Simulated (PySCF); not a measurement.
Field gradients from PBE0/pcSseg-1 densities (PySCF, non-relativistic) at GFN2-xTB geometries, isolated species, one conformer each; χzz is the principal value of largest magnitude, with Q(14N) = 0.02044 b, Q(17O) = −0.0256 b, Q(35Cl) = −0.0817 b. GFN2-xTB bond lengths can be off by several hundredths of an ångström, more for odd bonds, and the gradients follow them. The basis is small and wasn't made for field gradients, so the couplings can be 20 % off.

Problem. Rank these 14N sites by the size of the quadrupole coupling, smallest first.
A. The pyrrole-type nitrogen of `CO[Si@H](O)n1ccc(O)c1`
B. N3 (C=N nitrogen) in `[CH2:1]=[N:2]/[N:3]=[C:4](\[CH2:5][CH3:6])[C:7]([F:8])([F:9])[F:10]`
C. N8 (nitrogen bridging silicon atoms) in `[O:1]=[CH:2][NH:3][C@@H:4]1[CH:5]=[CH:6][C@@H:7]1[N:8]([SiH3:9])[SiH3:10]`
D. N5 (C=N nitrogen) in `[CH3:1][C@@H:2]1[CH2:3][NH:4][N:5]=[C:6]1[C:7]([F:8])([F:9])[F:10]`
E. N2 (nitrogen bonded to C, P and H) in `[CH3:1][NH:2][P:3]1(=[NH:4])[CH2:5][CH2:6][PH:7][CH2:8][CH2:9]1`
F. The nitrile nitrogen of `N#Cc1scpc1F`

Solution. A (2.168 MHz), C (3.988 MHz), F (4.721 MHz), B (5.483 MHz), E (5.764 MHz), D (6.301 MHz).

Problem. Rank these 17O sites by the size of the quadrupole coupling, smallest first.
A. O3 (ester carbonyl oxygen) in `[CH3:1][C:2](=[O:3])[O:4][C@@H:5]1[CH2:6][SiH2:7][O:8][Si@H:9]1[Cl:10]`
B. O2 (ether oxygen) in `[CH3:1][O:2]/[CH:3]=[C:4](\[C:5]#[N:6])[O:7][CH:8]([F:9])[F:10]`
C. O4 (silanol oxygen) in `[CH3:1][O:2][Si@H:3]([OH:4])[n:5]1[cH:6][cH:7][c:8]([OH:9])[cH:10]1`
D. O8 (epoxide oxygen) in `[CH3:1][O:2][C@@H:3]([F:4])[C@:5]1([C:6]#[N:7])[O:8][C@@H:9]1[F:10]`
E. O5 (ester single-bonded oxygen) in `[H]/[N:3]=[C:2](\[CH3:1])[CH2:4][O:5][CH:6]=[O:7]`
F. The amide oxygen of `O=CN[C@@H]1C=C[C@@H]1N([SiH3])[SiH3]`

Solution. A (7.620 MHz), C (9.140 MHz), F (9.560 MHz), E (10.18 MHz), B (11.35 MHz), D (12.24 MHz).

Problem. These 35Cl couplings (χzz in MHz, η) are listed in rising order: (-77.13, 0.03); (-72.93, 0.12); (-62.03, 0.34); (-39.53, 0.15). Assign them to: the alkyl chlorine of `C/C=C(/C)CC(Cl)Cl`; the chlorine bonded to S of `O=S(=O)(Cl)C(F)(F)C(F)(F)F`; the chlorine bonded to C of `CC[C@H](CC(F)(F)F)C(=O)Cl`; the silicon-bound chlorine of `CC(=O)O[C@@H]1C[SiH2]O[Si@H]1Cl`.

Solution. -77.13 MHz, η 0.03: the alkyl chlorine of `C/C=C(/C)CC(Cl)Cl`; -72.93 MHz, η 0.12: the chlorine bonded to S of `O=S(=O)(Cl)C(F)(F)C(F)(F)F`; -62.03 MHz, η 0.34: the chlorine bonded to C of `CC[C@H](CC(F)(F)F)C(=O)Cl`; -39.53 MHz, η 0.15: the silicon-bound chlorine of `CC(=O)O[C@@H]1C[SiH2]O[Si@H]1Cl`.

All sites together:

```
nucleus                                                                                                               site  Vzz (au)     η  χzz (MHz)
    14N              N2 (nitrogen bonded to C, P and H) in [CH3:1][NH:2][P:3]1(=[NH:4])[CH2:5][CH2:6][PH:7][CH2:8][CH2:9]1    -1.200  0.18     -5.764
    14N                           N3 (C=N nitrogen) in [CH2:1]=[N:2]/[N:3]=[C:4](\[CH2:5][CH3:6])[C:7]([F:8])([F:9])[F:10]    -1.142  0.28     -5.483
    14N                                                                                the nitrile nitrogen of N#Cc1scpc1F    -0.983  0.22     -4.721
    14N                            N5 (C=N nitrogen) in [CH3:1][C@@H:2]1[CH2:3][NH:4][N:5]=[C:6]1[C:7]([F:8])([F:9])[F:10]    -1.312  0.17     -6.301
    14N                                                                 the pyrrole-type nitrogen of CO[Si@H](O)n1ccc(O)c1    -0.451  0.78     -2.168
    14N  N8 (nitrogen bridging silicon atoms) in [O:1]=[CH:2][NH:3][C@@H:4]1[CH:5]=[CH:6][C@@H:7]1[N:8]([SiH3:9])[SiH3:10]    -0.830  0.52     -3.988
    17O                         O8 (epoxide oxygen) in [CH3:1][O:2][C@@H:3]([F:4])[C@:5]1([C:6]#[N:7])[O:8][C@@H:9]1[F:10]    -2.035  0.23      12.24
    17O                               O5 (ester single-bonded oxygen) in [H]/[N:3]=[C:2](\[CH3:1])[CH2:4][O:5][CH:6]=[O:7]     1.693  0.38     -10.18
    17O               O3 (ester carbonyl oxygen) in [CH3:1][C:2](=[O:3])[O:4][C@@H:5]1[CH2:6][SiH2:7][O:8][Si@H:9]1[Cl:10]    -1.267  0.19      7.620
    17O                                                           the amide oxygen of O=CN[C@@H]1C=C[C@@H]1N([SiH3])[SiH3]    -1.589  0.07      9.560
    17O                         O4 (silanol oxygen) in [CH3:1][O:2][Si@H:3]([OH:4])[n:5]1[cH:6][cH:7][c:8]([OH:9])[cH:10]1     1.520  0.43     -9.140
    17O                               O2 (ether oxygen) in [CH3:1][O:2]/[CH:3]=[C:4](\[C:5]#[N:6])[O:7][CH:8]([F:9])[F:10]     1.887  0.60     -11.35
   35Cl                                                                            the alkyl chlorine of C/C=C(/C)CC(Cl)Cl     4.018  0.03     -77.13
   35Cl                                                             the chlorine bonded to S of O=S(=O)(Cl)C(F)(F)C(F)(F)F     3.799  0.12     -72.93
   35Cl                                                              the chlorine bonded to C of CC[C@H](CC(F)(F)F)C(=O)Cl     3.231  0.34     -62.03
   35Cl                                                      the silicon-bound chlorine of CC(=O)O[C@@H]1C[SiH2]O[Si@H]1Cl     2.059  0.15     -39.53
```

Timing: 13 timed runs behind this (PBE0/pcSseg-1 NMR shielding; inputs of 9 to 23 atoms) needed 13 s to 3.2 min of wall time each (median 64 s), on one thread of various Arm Neoverse and Intel Xeon processors (where recorded). Some hosts were shared with other jobs.
